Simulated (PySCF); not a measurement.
## Electron correlation in Am⁵¹⁺ (americium, charge +51)

Starting occupation: [Kr] 4d8, 4d3/2 with m_j = -3/2, -1/2, +1/2, +3/2, 4d5/2 with m_j = -1/2, +1/2, +3/2, +5/2. Computed with PySCF 2.14 in an uncontracted even-tempered set (16 s from 7.7 bohr⁻², ratio 2.8; 14 p from 10 bohr⁻², ratio 2.8; 9 d from 10 bohr⁻², ratio 2.8; 3 f from 42 bohr⁻², ratio 3), with X2C-1e with screened-nucleus spin-orbit coupling, Gaussian nucleus. Frozen: [Ar] 3d10; 16 electrons correlated; the 90 highest virtual spinors left out.

MP2 pair energies summed by pair of shells (mhartree):

```json
{"pair": "4d3/2-4d5/2", "energy": "-65.76", "share (%)": "19.8"}
{"pair": "4d5/2-4p3/2", "energy": "-52.46", "share (%)": "15.8"}
{"pair": "4d3/2-4p3/2", "energy": "-44.92", "share (%)": "13.5"}
{"pair": "4d3/2-4d3/2", "energy": "-33.24", "share (%)": "10.0"}
{"pair": "4d5/2-4d5/2", "energy": "-25.73", "share (%)": "7.8"}
{"pair": "4p1/2-4p3/2", "energy": "-15.36", "share (%)": "4.6"}
{"pair": "4d3/2-4s1/2", "energy": "-13.72", "share (%)": "4.1"}
{"pair": "4d5/2-4p1/2", "energy": "-13.71", "share (%)": "4.1"}
{"pair": "4p3/2-4p3/2", "energy": "-13.59", "share (%)": "4.1"}
{"pair": "4d5/2-4s1/2", "energy": "-13.44", "share (%)": "4.1"}
{"pair": "4d3/2-4p1/2", "energy": "-13.13", "share (%)": "4.0"}
{"pair": "4p3/2-4s1/2", "energy": "-12.45", "share (%)": "3.8"}
{"pair": "4p1/2-4s1/2", "energy": "-6.50", "share (%)": "2.0"}
{"pair": "4p1/2-4p1/2", "energy": "-4.33", "share (%)": "1.3"}
{"pair": "4s1/2-4s1/2", "energy": "-3.28", "share (%)": "1.0"}
```

Total MP2 correlation energy: -331.62 mhartree.

At this charge the one-electron X2C treatment keeps the bare 1/r₁₂, with no two-electron picture change or Breit term. The effect here is smaller than on the frozen 1s shell.

Run time: the PySCF run behind this needed 1.6 s of wall time on one thread of Arm Neoverse V1. The host was shared with other jobs. Work shared with other runs, such as the integrals, isn't counted.
